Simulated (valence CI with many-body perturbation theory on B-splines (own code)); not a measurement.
# Ts⁸⁴⁺: electric-dipole lines

Method: relativistic CI+MBPT: five valence electrons over a frozen Dirac-Fock core [Ar] 3d10, radial functions for each j: 11 s, 11 p, 10 d, 8 f, 5 g, 2 h, with the one-electron correlation potential Σ1, the two-electron term Σ2, the three-electron term Σ3, Breit, model QED; selected CI, second order for the rest, scaled by the run's own slope (own B-spline code, finite nucleus).

The last digits are not significant, and no measured levels were compared; by estimate large intervals hold to a few tenths of a per cent, small ones and those within an open d or f shell to about a per cent. Among the levels kept, up to 2300 cm⁻¹ of a level comes from second order outside the variational space, and about a tenth of that is noise between levels of different J, which matters for small intervals. The start configuration was taken from a lighter ion of the sequence.

Lines 151 to 200 of 600 in falling wavelength, among levels below 201.04 Ry, chosen from the strongest by gf and those to the six lowest levels. Wavelengths and rates use the calculated energies. Electric multipoles are in the length gauge, E1 and E2 with the static RPA response of the core. Weak lines are less certain than strong ones. Lines between different terms over intervals too small for the method are left out, as are lines whose strength nearly cancels. Where a level lies close to another of its J and parity, the split of strength between their lines is uncertain. The highest levels of a list are the least certain.

Levels are named by their leading jj configuration (3d3/2^4 stands for four electrons in 3d with j = 3/2), which in mixed levels can hold well under half, so a name can repeat and another be missing. Letters in brackets count levels of one name in rising energy.

```
λ vac (Å)                               Upper                               Lower   A (s⁻¹)  S (a.u.) with core polarisation  S without
    38.50      (4s^2 4p1/2 4d3/2 4d5/2) J=9/2      (4s^2 4p1/2 4p3/2 4d5/2) J=9/2  8.79e+10                         2.47e-02   2.57e-02
    38.47          (4s 4p1/2^2 4d3/2^2) J=5/2      (4s 4p1/2^2 4p3/2 4d3/2) J=7/2  5.44e+10                         9.18e-03   9.54e-03
    38.31      (4s^2 4p1/2 4d3/2 4f5/2) J=9/2      (4s^2 4p1/2 4d3/2 4d5/2) J=9/2  7.73e+10                         2.15e-02   2.22e-02
    38.29      (4s 4p1/2^2 4d3/2 4f7/2) J=9/2     (4s 4p1/2^2 4p3/2 4f7/2) J=11/2  4.05e+10                         1.12e-02   1.16e-02
    37.97          (4s^2 4p1/2 4d3/2^2) J=5/2  (4s^2 4p1/2 4p3/2 4d3/2) J=5/2 [a]  5.23e+10                         8.47e-03   8.80e-03
    37.95  (4s^2 4p1/2 4d5/2 4f5/2) J=9/2 [a]          (4s^2 4p1/2 4d5/2^2) J=9/2  2.89e+10                         7.79e-03   8.06e-03
    37.31  (4s 4p1/2^2 4d3/2 4d5/2) J=7/2 [a]      (4s 4p1/2^2 4p3/2 4d5/2) J=9/2  4.61e+10                         9.46e-03   9.83e-03
    37.24          (4s 4p1/2^2 4d3/2^2) J=5/2  (4s 4p1/2^2 4p3/2 4d3/2) J=5/2 [a]  6.50e+10                         9.94e-03   1.03e-02
    36.99  (4s 4p1/2^2 4d3/2 4f5/2) J=7/2 [b]  (4s 4p1/2^2 4p3/2 4f5/2) J=7/2 [a]  3.50e+10                         6.99e-03   7.24e-03
    36.85      (4s 4p1/2^2 4d3/2 4f5/2) J=9/2      (4s 4p1/2^2 4d3/2 4d5/2) J=9/2  9.15e+10                         2.26e-02   2.34e-02
    36.82          (4s^2 4p1/2^2 4f5/2) J=5/2          (4s^2 4p1/2^2 4d5/2) J=5/2  3.10e+10                         4.58e-03   4.74e-03
    36.74      (4s 4p1/2^2 4d3/2 4d5/2) J=9/2      (4s 4p1/2^2 4p3/2 4d5/2) J=9/2  1.04e+11                         2.53e-02   2.63e-02
    35.86  (4s^2 4p1/2 4d3/2 4f5/2) J=7/2 [b]  (4s^2 4p1/2 4p3/2 4f5/2) J=7/2 [b]  4.80e+10                         8.74e-03   9.03e-03
    34.92  (4s^2 4p1/2 4p3/2 4d3/2) J=5/2 [b]          (4s^2 4p1/2 4p3/2^2) J=3/2  1.76e+10                         2.22e-03   2.30e-03
    34.82  (4s^2 4p1/2 4d3/2 4f7/2) J=9/2 [b]  (4s^2 4p1/2 4p3/2 4f7/2) J=7/2 [a]  4.42e+10                         9.22e-03   9.53e-03
    34.59  (4s^2 4p1/2 4p3/2 4f5/2) J=7/2 [b]  (4s^2 4p1/2 4p3/2 4d5/2) J=7/2 [a]  4.40e+10                         7.19e-03   7.42e-03
    34.57  (4s^2 4p1/2 4d3/2 4f7/2) J=9/2 [b]  (4s^2 4p1/2 4p3/2 4f7/2) J=9/2 [a]  3.91e+10                         7.98e-03   8.26e-03
    34.51  (4s^2 4p1/2 4p3/2 4d3/2) J=3/2 [b]          (4s^2 4p1/2 4p3/2^2) J=3/2  5.58e+09                         4.53e-04   4.65e-04
    34.35  (4s^2 4p1/2 4p3/2 4d3/2) J=1/2 [b]          (4s^2 4p1/2 4p3/2^2) J=3/2  6.98e+10                         2.79e-03   2.90e-03
    32.92     (4s^2 4p1/2 4d3/2 4f7/2) J=11/2      (4s^2 4p1/2 4p3/2 4f5/2) J=9/2  6.34e+10                         1.34e-02   1.38e-02
    31.98  (4s^2 4p1/2 4d3/2 4f7/2) J=9/2 [a]  (4s^2 4p1/2 4p3/2 4f5/2) J=7/2 [a]  6.28e+10                         1.01e-02   1.05e-02
    31.87  (4s^2 4p1/2 4d3/2 4f7/2) J=7/2 [a]  (4s^2 4p1/2 4p3/2 4f5/2) J=5/2 [a]  5.31e+10                         6.79e-03   7.01e-03
    31.80      (4s 4p1/2^2 4d3/2 4f7/2) J=9/2  (4s 4p1/2^2 4p3/2 4f5/2) J=7/2 [a]  5.54e+10                         8.79e-03   9.05e-03
    31.80      (4s 4p1/2^2 4d3/2 4f7/2) J=7/2  (4s 4p1/2^2 4p3/2 4f5/2) J=5/2 [a]  6.49e+10                         8.24e-03   8.50e-03
    31.64  (4s 4p1/2^2 4p3/2 4f7/2) J=9/2 [a]  (4s 4p1/2^2 4p3/2 4d5/2) J=7/2 [b]  5.17e+10                         8.08e-03   8.31e-03
    31.60  (4s^2 4p1/2 4d3/2 4f7/2) J=9/2 [b]  (4s^2 4p1/2 4d3/2 4d5/2) J=7/2 [b]  1.77e+11                         2.75e-02   2.84e-02
    31.53          (4s 4p1/2^2 4d5/2^2) J=9/2  (4s^2 4p1/2 4d3/2 4d5/2) J=7/2 [b]  4.88e+10                         7.56e-03   7.80e-03
    31.43  (4s^2 4p1/2 4p3/2 4f7/2) J=7/2 [a]  (4s^2 4p1/2 4p3/2 4d5/2) J=5/2 [b]  2.36e+11                         2.90e-02   2.99e-02
    31.33  (4s^2 4p1/2 4p3/2 4f7/2) J=5/2 [a]  (4s^2 4p1/2 4p3/2 4d5/2) J=5/2 [b]  1.57e+11                         1.43e-02   1.48e-02
    31.32  (4s^2 4p1/2 4p3/2 4f7/2) J=7/2 [b]  (4s^2 4p1/2 4p3/2 4d5/2) J=7/2 [b]  1.65e+11                         2.01e-02   2.08e-02
    31.27      (4s^2 4p1/2 4d5/2 4f7/2) J=9/2          (4s^2 4p1/2 4d5/2^2) J=9/2  3.05e+11                         4.60e-02   4.75e-02
    31.26      (4s^2 4p1/2 4d5/2 4f7/2) J=7/2          (4s^2 4p1/2 4d5/2^2) J=7/2  3.17e+11                         3.82e-02   3.94e-02
    31.24  (4s 4p1/2^2 4p3/2 4f7/2) J=7/2 [b]  (4s 4p1/2^2 4p3/2 4d5/2) J=5/2 [b]  4.72e+11                         5.68e-02   5.86e-02
    31.20  (4s^2 4p1/2 4p3/2 4f7/2) J=9/2 [b]  (4s^2 4p1/2 4p3/2 4d5/2) J=7/2 [b]  4.74e+11                         7.11e-02   7.34e-02
    31.12      (4s 4p1/2^2 4p3/2 4f7/2) J=3/2      (4s 4p1/2^2 4p3/2 4d5/2) J=1/2  4.99e+11                         2.97e-02   3.06e-02
    31.00  (4s^2 4p1/2 4p3/2 4f7/2) J=7/2 [b]  (4s^2 4p1/2 4p3/2 4d5/2) J=5/2 [b]  2.90e+11                         3.41e-02   3.52e-02
    30.92  (4s^2 4p1/2 4d3/2 4f7/2) J=7/2 [b]  (4s^2 4p1/2 4d3/2 4d5/2) J=5/2 [b]  3.77e+11                         4.40e-02   4.54e-02
    30.80  (4s^2 4p1/2 4p3/2 4f7/2) J=5/2 [b]  (4s^2 4p1/2 4p3/2 4d5/2) J=3/2 [b]  5.59e+11                         4.84e-02   4.99e-02
    30.77  (4s 4p1/2^2 4p3/2 4f7/2) J=7/2 [a]  (4s 4p1/2^2 4p3/2 4d5/2) J=7/2 [a]  1.82e+11                         2.09e-02   2.16e-02
    30.76      (4s^2 4p1/2 4p3/2 4f7/2) J=3/2      (4s^2 4p1/2 4p3/2 4d5/2) J=1/2  5.55e+11                         3.19e-02   3.30e-02
    30.75  (4s 4p1/2^2 4p3/2 4f7/2) J=9/2 [a]  (4s 4p1/2^2 4p3/2 4d5/2) J=7/2 [a]  4.45e+11                         6.39e-02   6.60e-02
    30.64      (4s^2 4p1/2 4p3/2 4f7/2) J=3/2  (4s^2 4p1/2 4p3/2 4d5/2) J=3/2 [b]  1.68e+11                         9.55e-03   9.88e-03
    30.46  (4s 4p1/2^2 4p3/2 4f7/2) J=5/2 [a]  (4s 4p1/2^2 4p3/2 4d5/2) J=3/2 [a]  5.94e+11                         4.97e-02   5.13e-02
    30.45  (4s^2 4p1/2 4d3/2 4f7/2) J=5/2 [b]  (4s^2 4p1/2 4d3/2 4d5/2) J=3/2 [b]  5.27e+11                         4.40e-02   4.55e-02
    30.35  (4s 4p1/2^2 4p3/2 4f7/2) J=5/2 [b]  (4s 4p1/2^2 4p3/2 4d5/2) J=3/2 [b]  5.77e+11                         4.78e-02   4.93e-02
    30.29  (4s^2 4p1/2 4d3/2 4f7/2) J=5/2 [b]  (4s^2 4p1/2 4d3/2 4d5/2) J=5/2 [b]  7.19e+10                         5.92e-03   6.11e-03
    30.23  (4s^2 4p1/2 4d3/2 4f7/2) J=5/2 [a]  (4s^2 4p1/2 4d3/2 4d5/2) J=3/2 [a]  5.88e+11                         4.81e-02   4.97e-02
    30.23          (4s^2 4p1/2^2 4f7/2) J=7/2          (4s^2 4p1/2^2 4d5/2) J=5/2  8.88e+11                         9.68e-02   9.99e-02
    30.22  (4s^2 4p1/2 4p3/2 4f7/2) J=7/2 [a]  (4s^2 4p1/2 4p3/2 4d5/2) J=5/2 [a]  4.33e+11                         4.72e-02   4.88e-02
    30.20  (4s^2 4p1/2 4d3/2 4f7/2) J=9/2 [a]      (4s^2 4p1/2 4d3/2 4d5/2) J=9/2  1.06e+11                         1.45e-02   1.50e-02
```

Cost: the run behind this took 4.7 min (wall time) on one thread of Arm Neoverse V1. The host was shared, so the time is rough.
